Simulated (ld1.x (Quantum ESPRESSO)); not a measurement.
# Scattering properties, ultrasoft potential for Rh

* Element: rhodium
* Generator: ld1.x (Quantum ESPRESSO) 7.5
* Type: ultrasoft
* Functional: PBEsol
* Relativity: fully relativistic
* Frozen core: [Kr]
* Valence charge: 9
* Reference configuration: 4d8 5s1 5p0
* Partial waves: 5s (bound): rcut 2.55, rcutus 3.10 bohr; 5s channel at 0.05 Ry: rcut 2.55, rcutus 3.10 bohr; 5p (bound, empty): rcut 3.15, rcutus 3.90 bohr; 5p channel at 2.35 Ry: rcut 3.15, rcutus 3.90 bohr; 4d (bound): rcut 1.75, rcutus 2.30 bohr; 4d channel at 4.45 Ry: rcut 1.75, rcutus 2.30 bohr
* Local potential: all-electron potential smoothed inside 2.75 bohr (lloc = -2)
* Core correction: none
* Augmentation charge: PSQ, radius 1.90 bohr

Open shells are filled in proportion to 2j + 1 (rel_dist='average').

The phase is arctan(r·u′/u) with u = r·R(r), unwrapped; energies in Ry, scanned from -2 to 5 Ry. A pole is an energy at which the radial function vanishes at the test radius. The pseudo phase is shifted by a multiple of π to meet the all-electron one at the reference energy, and phase errors are pseudo minus all-electron; the curves can meet again beyond the range given. Levels narrower than the energy grid can be missing from the lists of poles.

**Question.** For each channel, where are the poles, and over which energies does the pseudopotential scatter like the atom?

**Answer.**

```
channel  radius (bohr)  reference energy (Ry)  poles, all-electron      poles, pseudo  unbroken range about the reference energy with phases within 0.05 rad  phase error 1 Ry above the reference energy (rad)
      s           4.26                  -0.32          -0.04, 2.67  -0.04, 2.53, 4.11                                                              below 3.0                                             -0.001
   p1/2           4.26                  -0.06           0.49, 3.31         0.48, 3.25                                                              below 1.6                                             -0.006
   p3/2           4.26                  -0.06           0.54, 3.41         0.53, 3.32                                                              below 3.9                                             -0.005
   d3/2           4.26                  -0.46    -0.43, 1.57, 4.71  -0.43, 1.59, 4.71                                                              below 2.8                                             +0.036
   d5/2           4.26                  -0.43    -0.40, 1.59, 4.74  -0.40, 1.61, 4.74                                                              below 2.8                                             +0.036
```

Phases in the d3/2 channel:

```
E (Ry)  all-electron  pseudo
 -2.00         1.409   1.409
 -1.52         1.385   1.386
 -1.04         1.347   1.348
 -0.56         1.200   1.200
 -0.08        -1.917  -1.916
  0.40        -2.477  -2.461
  0.88        -4.335  -4.321
  1.36        -4.652  -4.647
  1.84        -4.773  -4.768
  2.32        -4.901  -4.893
  2.80        -5.391  -5.346
  3.28        -7.456  -7.443
  3.76        -7.723  -7.722
  4.24        -7.806  -7.806
  4.72        -7.854  -7.854
```

Time and hardware: the calculation behind this took 2.2 s of wall time on one thread (processor not recorded).
